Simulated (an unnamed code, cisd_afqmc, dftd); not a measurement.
System: B2F4, charge 0, singlet. B2F4 (difluoroboranyl(difluoro)borane, SMILES FB(F)B(F)F).
B3LYP-D3(BJ)/def2-TZVP minimum from the unnamed code:
```xyz
6

F     -1.5495    -0.8754     0.7120
B     -0.8563    -0.0458    -0.0490
F     -1.5426     0.7102    -0.8889
B      0.8563     0.0458     0.0490
F      1.6339    -0.7156    -0.7017
F      1.4582     0.8808     0.8786
```

Wanted: enthalpy of formation at 298 K (by atomisation, with harmonic B3LYP-D3(BJ) thermal terms and the atoms' measured values of the G2/97 table; no spin-orbit terms), in kcal/mol. Radicals and triplets start from unrestricted determinants; spin-orbit coupling is neglected. Correlated methods leave the cores frozen. Rows without X2C or -DK are non-relativistic. The Monte Carlo rows (phaseless AFQMC, CISD trial, step 0.005/hartree) carry one-sigma bars that omit the constraint's bias. Outlying blocks are dropped, and bars are widened where a walk drifts. Over all cases where full CI ran beside it in this data, AFQMC minus full CI had a median of +0.1 mEh and passed +0.4 mEh in a tenth of the cases. CBS(X,Y): correlation extrapolated as X^-3, Hartree-Fock from the larger set (Q,5: extrapolated as (X+1)exp(-9√X)). A bracket is a step between two methods taken in the basis named. The functionals are non-relativistic, so their misses hold any scalar relativity. '+ core + X2C': CCSD(T) terms for core correlation (cc-pwCVTZ) and scalar relativity (cc-pVTZ-DK). For partners of very few electrons the exact lower level stands in for a higher one.

```csv
level,program,enthalpy of formation at 298 K (kcal/mol),difference against the last row
HF/cc-pVTZ,unnamed code,-180.7,160.0
PBE0-D3(BJ)/def2-TZVPD,unnamed code + dftd3,-339.5,1.2
wB97M-V/def2-TZVPD,unnamed code,-340.8,-0.1
"CCSD/CBS(cc-pVTZ,cc-pVQZ)",unnamed code,-324.9,15.8
CCSD(T)/cc-pVTZ,unnamed code,-323.3,17.4
CCSD(T)/cc-pVQZ,unnamed code,-332.4,8.3
"CCSD(T)/CBS(cc-pVQZ,cc-pV5Z)",unnamed code,-337.8,2.9
CCSDT(Q)/cc-pVDZ,unnamed code,-280.1,60.6
AFQMC/CISD/cc-pVTZ,cisd_afqmc,-324.1 ± 0.3,16.6
"CCSD(T)/CBS(cc-pVQZ,cc-pV5Z) + [CCSDT(Q) - CCSD(T)]/cc-pVDZ + core + X2C",unnamed code,-340.7,0.0
```
